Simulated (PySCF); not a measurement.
Compound: C5H11FO3Si.
Numbering: `[CH3:1][CH2:2][O:3][Si@H:4]1[O:5][CH2:6][C@H:7]([F:8])[CH2:9][O:10]1`

Structure used (GFN2-xTB), in Å, numbered top down from 1:
```
atom  x, y, z in Å
C1     3.753    0.298   -0.332
C2     2.622   -0.350    0.449
O3     1.401    0.212    0.055
Si4   -0.010    0.141    0.797
O5    -0.846    1.364    0.128
C6    -2.228    1.248    0.005
C7    -2.621   -0.110   -0.571
F8    -3.990   -0.157   -0.721
C9    -2.180   -1.253    0.340
O10   -0.793   -1.263    0.490
H11    4.704   -0.141   -0.044
H12    3.775    1.366   -0.133
H13    3.598    0.148   -1.397
H14    2.761   -0.197    1.525
H15    2.594   -1.429    0.261
H16    0.061    0.307    2.248
H17   -2.577    2.046   -0.658
H18   -2.708    1.370    0.984
H19   -2.178   -0.232   -1.567
H20   -2.670   -1.137    1.315
H21   -2.479   -2.214   -0.091
```

Probes without a nucleus sit at each ring's centroid and 1 Å off its mean plane on both sides; NICS is minus the shielding there, NICSzz its component along the normal. Level: GIAO PBE0/pcSseg-1 (PySCF, non-relativistic, gas phase) on the GFN2-xTB geometry, one conformer.

Ring bond lengths (Å), with Mayer bond orders in brackets: Si4–O5 1.626 (0.98), O5–C6 1.392 (0.90), C6–C7 1.527 (1.00), C7–C9 1.527 (1.00), C9–O10 1.396 (0.89), O10–Si4 1.637 (0.96).

**Question.** What do the NICS probes read (ppm)?

**Answer.** 
| ring | type | NICS(0) | NICS(1), two faces | NICS(1)zz, two faces | rms pucker (Å) | centre to ring atoms, mean (Å) |
| --- | --- | --- | --- | --- | --- | --- |
| Si4–O5–C6–C7–C9–O10 | 6-membered ring with 2 O and Si; formal bonds all single | -3.1 | -0.7 / -2.8 | 2.4 / 2.6 | 0.20 | 1.48 |

**Question.** What do they say, and how far can they be read as aromaticity?

**Answer.** 
- Si4–O5–C6–C7–C9–O10: mean NICS(1)zz 2.5 ppm, near zero. Si4, C6, C7, C9 have four or more neighbours, and the NICS criterion for π rings isn't applied.

**Question.** What field does 9.4 T along the ring normal induce along that normal at the first NICS(1) probe listed for ring Si4–O5–C6–C7–C9–O10, 1 Å off the ring?

**Answer.** NICSzz × B0 = 2.4 ppm × 9.4 T = 23 μT, along the applied field.

**Question.** Give the inner angles of the rings and the Hirshfeld charges of the ring atoms.

**Answer.** 
- Si4–O5–C6–C7–C9–O10: Si4 108.8° (+0.491 e), O5 119.0° (-0.227 e), C6 111.3° (-0.003 e), C7 111.5° (+0.052 e), C9 110.8° (-0.003 e), O10 119.4° (-0.235 e); sum 680.7° against 720° for a flat convex ring.

**Question.** What are the shieldings of the ring atoms and their hydrogens in the same run (means over atoms taken as equivalent)?

**Answer.** 
```tsv
atoms	environment	σ isotropic (ppm)	principal values of the symmetric part, first atom (ppm)
Si4	oxygen-bound silicon	406.5	385.0, 391.3, 443.3
O5 (×2)	silyl ether oxygen	289.6	231.0, 302.8, 342.7
C6 (×2)	sp3 carbon bound to oxygen	118.2	93.5, 110.4, 151.1
C7	sp3 C–F carbon	98.8	71.4, 73.2, 151.7
H16	Si–H hydrogen	27.22	24.0, 24.6, 33.0
H17 (×2)	methylene hydrogen	27.19	22.6, 26.8, 32.2
H18 (×2)	methylene hydrogen	27.64	24.0, 26.5, 32.5
H19	methine hydrogen	26.96	23.6, 28.3, 29.0
```

The PBE0/pcSseg-1 NMR shielding run behind this (21 atoms in its input) took 1.9 min of wall time on one thread of Arm Neoverse N1, with a peak memory of 1.1 GiB. The host was shared with other jobs, which can slow a run.
